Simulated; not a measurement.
Results of a calculation; reference values are marked as such.
Ac3+, 86 electrons, occupied as [Rn]. Level of theory: non-relativistic Kohn-Sham, exchange-only LDA, spin-polarised, spherical densities, point nucleus; relativity is left out, which matters for an element this heavy (a radial shooting solver on a logarithmic mesh with Libxc functionals).

Normalised radial functions P(r) = r R(r), r in bohr:

r	5p	5d	6s
0.00102	0.0017	0.0000	0.0279
0.001372	0.0031	0.0000	0.0364
0.001845	0.0054	0.0001	0.0468
0.00248	0.0095	0.0001	0.0592
0.003334	0.0166	0.0003	0.0733
0.004483	0.0284	0.0007	0.0879
0.006027	0.0479	0.0017	0.1006
0.008103	0.0787	0.0039	0.1070
0.01089	0.1250	0.0087	0.1009
0.01453	0.1872	0.0185	0.0755
0.01954	0.2653	0.0389	0.0233
0.02627	0.3401	0.0777	-0.0531
0.03531	0.3717	0.1451	-0.1334
0.04748	0.2991	0.2470	-0.1729
0.06383	0.0735	0.3692	-0.1171
0.08582	-0.2649	0.4542	0.0457
0.1154	-0.5117	0.3954	0.2162
0.1551	-0.3734	0.1014	0.2048
0.2086	0.2012	-0.3561	-0.0637
0.2804	0.7222	-0.6534	-0.3289
0.377	0.5122	-0.4275	-0.1960
0.5069	-0.4172	0.2965	0.2805
0.6815	-1.2150	1.0050	0.4962
0.9162	-1.2078	1.1792	0.0575
1.232	-0.6654	0.8306	-0.6326
1.656	-0.2105	0.3742	-0.9117
2.227	-0.0357	0.1041	-0.6648
2.994	-0.0028	0.0161	-0.2805
4.025	-0.0001	0.0012	-0.0648
5.411	0.0000	0.0000	-0.0071

5p: eigenvalue -184.51 eV, 3 radial nodes at r = 0.0684, 0.191, 0.450 bohr, <r> = 0.841 bohr, 90 % of the charge inside 1.20 bohr. 5d: eigenvalue -107.18 eV, 2 radial nodes at r = 0.166, 0.455 bohr, <r> = 0.952 bohr, 90 % of the charge inside 1.39 bohr. 6s: eigenvalue -51.806 eV, 5 radial nodes at r = 0.0216, 0.0799, 0.197, 0.429, 0.939 bohr, <r> = 1.78 bohr, 90 % of the charge inside 2.52 bohr.

Timing: the run behind this took 0.41 s on one thread (processor not recorded).
